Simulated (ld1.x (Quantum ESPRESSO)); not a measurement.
# Building the PAW potential for Cd (LDA (PZ), scalar-relativistic).

cadmium (Cd), PAW, made with ld1.x (Quantum ESPRESSO) 7.5 (LDA (PZ), scalar-relativistic). Core [Kr], reference 4d10 5s2 5p0. Waves: 5s (bound): rcut 2.50, rcutus 2.70 bohr; 5s channel at 0.05 Ry: rcut 2.50, rcutus 2.70 bohr; 5p (bound, empty): rcut 2.80, rcutus 3.30 bohr; 5p channel at 0.75 Ry: rcut 2.80, rcutus 3.30 bohr; 4d (bound): rcut 1.50, rcutus 1.70 bohr; 4d channel at -0.25 Ry: rcut 1.50, rcutus 1.70 bohr; 4f channel at 0.05 Ry: rcut 2.35, rcutus 3.00 bohr; 4f channel at 1.85 Ry: rcut 2.35, rcutus 3.00 bohr. Local part: all-electron potential smoothed inside 2.70 bohr (lloc = -1). Core correction: Bessel-smoothed model core inside 1.45 bohr. Augmentation charge: BESSEL, radius 1.05 bohr.

All-electron outer shells of the reference configuration (LDA (PZ), scalar-relativistic, ld1.x):

```tsv
shell	level (eV)	outermost node (bohr)	outermost maximum (bohr)
4s	-105.84	0.43	0.79
4p	-66.99	0.43	0.84
4d	-11.90	0.42	0.98
5s	-5.96	1.07	2.32
5p	-1.33	1.20	3.25
```

Calculated quality:

| Property | Result |
| --- | --- |
| Cutoffs needed | 40 Ry and 70 Ry (the cutoffs (Ry, on a coarse ladder) from which the occupation-weighted sum of valence levels, in a spherical-Bessel basis at the reference potential, stays within 10 and 1 mRy of its value at 400 Ry) |
| Ghost test | no extra level below or beside the all-electron valence levels (s, p, d, f tested) (spherical-Bessel basis up to 400 Ry, 20 bohr box) |
| Largest excitation error | -144 meV (all-electron minus pseudo) for 4d9 5s0 5p0, out of 7 test configurations |
| Lowest eigenvalue of the overlap operator | 0.36 (s channel) |

Generation and tests took about 2.7 s on one core of a shared server CPU.
